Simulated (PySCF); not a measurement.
NaAt: from constants to spectrum

RHF-CCSD(T) constants of NaAt, ¹Σ⁺ (singlet), closed shell (PySCF, scalar-relativistic core potentials, basis sets Na def2-SVP, At def2-SVP with ECP60; masses 22.9898 and 209.9871 u):

```
ωe              : 231.5 cm⁻¹
ωexe            : 0.639 cm⁻¹
Be              : 0.1007 cm⁻¹
αe              : 0.000499 cm⁻¹
D (centrifugal) : 7.62e-08 cm⁻¹
De to Na + At   : 2.87 eV
```

Task: Give the band origin of the fundamental and the first lines of its P and R branches.

Result: ν0 = ωe − 2ωexe = 230.2 cm⁻¹, B0 = 0.10045, B1 = 0.099951 cm⁻¹.

| J″ | P(J″) − ν0 | R(J″) − ν0 |
| --- | --- | --- |
| 0 |  | 0.200 |
| 1 | -0.201 | 0.399 |
| 2 | -0.403 | 0.597 |
| 3 | -0.606 | 0.794 |
| 4 | -0.810 | 0.989 |
| 5 | -1.014 | 1.184 |
| 6 | -1.220 | 1.378 |

Task: Near which J would the R branch turn back, without centrifugal distortion?

Result: At J ≈ (B0 + B1)/(2(B0 − B1)) − 1 ≈ 200.

Correlated steps freeze 5 core orbitals. Correlated levels converge slowly with the basis: in double zeta they bind strong bonds too weakly, by up to about 1 eV, and carry superposition errors of some tenths. These are scalar-relativistic numbers at best; spin–orbit coupling would shift them, the dissociation energy most. Where the molecule has an RHF reference, its open-shell atoms are computed with UHF.
